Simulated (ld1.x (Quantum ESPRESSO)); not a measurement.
**Building the PAW potential for beryllium (Be) (PBE, scalar-relativistic).**

ld1.x (Quantum ESPRESSO) 7.5 input, shortened:

```
&input
   title='Be', zed=4., rel=1, dft='PBE', iswitch=3,
   config='[He] 2s1.5 2p0.5 3d-2'
 /
 &inputp
   pseudotype=3, lpaw=.true., tm=.true., lloc=-2, rcloc=3.70,
   nlcc=.false.,
   which_augfun='BESSEL', rmatch_augfun=0.85
 /
5
1S  1  0   2.00   0.00  0.80  0.90  0.0
2S  2  0   1.50   0.00  0.80  0.90  0.0
2P  2  1   0.50   0.00  4.10  4.60  0.0
2P  2  1   0.00   3.10  4.10  4.60  0.0
3D  3  2  -2.00  -0.15  3.55  4.30  0.0
 &test
   configts(1)='1s2 2s1.5 2p0.5'
 /
```

(1) Is a potential produced?

Answers

(1) No. ld1.x (Quantum ESPRESSO) 7.5 stopped with "run_pseudo: Errors in PS-KS equation": the pseudo-atom solver did not find the valence states with the expected number of nodes, which is the usual sign of a ghost state. Before that it printed "Warning: n=1, l=0 expected 0 nodes, found 1".

Run time: the run behind this lasted 0.4 s of wall time on one thread (processor not recorded).
